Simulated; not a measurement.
`[CH3][Al]([NH2])[OH]` + `BO` → `[BH2][Al]([CH3])[NH2]` + hydrogen peroxide at 400 K and 1 bar (formal exchange of groups at the Al–O bond).

Calculated with an electronic-structure code (gas phase, PBE0-D4/def2-TZVP geometries, no zero-point term in ΔE). CCSD(T)/CBS adds triple-zeta CCSD(T) − MP2 to the extrapolated MP2 energy (def2 sets, frozen cores). This one scheme is used for every species. Each species was taken in one conformer, which may not be the lowest.

| species | CCSD(T)/CBS energy (Eh) | H − E (kJ/mol) | S (J/(mol·K)) |
| --- | --- | --- | --- |
| `[CH3][Al]([NH2])[OH]` | -413.67161 | 230.5 | 380.7 |
| `BO` | -101.80414 | 108.2 | 244.0 |
| `[BH2][Al]([CH3])[NH2]` | -363.78148 | 247.9 | 395.1 |
| `OO` | -151.44260 | 86.1 | 239.6 |

H − E and S are ideal-gas, rigid-rotor, harmonic terms from PBE0-D4/def2-TZVP, for one conformer and one mirror image of each species. 1 Eh = 2625.50 kJ/mol, R = 8.31446 J/(mol·K).

Task: By hand: ΔE, ΔH, ΔS and ΔG.

Result: ΔE = (-363.78148) + (-151.44260) − (-413.67161) − (-101.80414) = 0.25167 Eh = 660.8 kJ/mol. Δ(H − E) = 247.9 + 86.1 − 230.5 − 108.2 = -4.7, so ΔH = 656.1 kJ/mol. ΔS = 395.1 + 239.6 − 380.7 − 244.0 = 10.0 J/(mol·K). ΔG = 656.1 − 400 × (10.0)/1000 = 652.1 kJ/mol.

Task: By hand: the equilibrium constant, and the temperature at which ΔG would vanish if ΔH and ΔS stayed fixed.

Result: log₁₀ K = −ΔG/(RT ln 10) = -85.2. ΔG = 0 at ΔH/ΔS = 65610 K, far beyond where these terms or the molecules hold.

The number of gas molecules stays the same, so ΔS is small and ΔH decides. A doubt of 5 kJ/mol in ΔE shifts log₁₀ K by 0.7 here. Other conformers and mirror images would add mixing entropy, several J/(mol·K) or more a flexible species. Modes under 60 cm⁻¹, often nearly free rotors, make the harmonic entropy too high. These are equilibria of isolated gas molecules and say nothing of rates. Largest T1 diagnostic: 0.014 (customary marks: 0.02 for closed shells, 0.045 for open ones).

Wall-clock times of runs on species here (4 to 11 atoms): PBE0-D4/def2-TZVP relaxation (4 runs), 3.9 to 53 s each; PBE0-D4/def2-TZVP vibrational analysis (4 runs), 4 s to 2.2 min each. They ran on 2 threads of Intel Xeon Platinum 8375C (where recorded). Some hosts were shared with other jobs. The program was a development build.
